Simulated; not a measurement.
Np4+, 89 electrons, occupied as [Rn] 5f3. All-electron calculation, Dirac Kohn-Sham, PW91, spin-unpolarised, spherical densities, point nucleus; open shells are shared between the two j in proportion to 2j + 1. Program: a radial shooting solver on a logarithmic mesh with Libxc functionals.

Spin-orbit splittings of the eigenvalues, e(l+1/2) - e(l-1/2), with zeta = 2 splitting/(2l+1) and mean radii in bohr:

shell  occ.  splitting (eV)  zeta (eV)  <r> j=l-1/2  <r> j=l+1/2
2p        6            4043       2695      0.04493      0.05531
3p        6           934.3      622.9       0.1359       0.1546
3d       10           188.3      75.31       0.1332       0.1387
4p        6           245.0      163.3       0.3125       0.3493
4d       10           44.87      17.95       0.3456       0.3566
4f       14           11.80      3.373       0.3448       0.3502
5p        6           58.92      39.28       0.6783       0.7570
5d       10           8.809      3.524       0.8435       0.8709
5f        3           1.105     0.3157        1.264        1.290
6p        6           10.67      7.111        1.554        1.751

Run time: the run behind this needed 0.29 s (wall time) on one thread (processor not recorded).
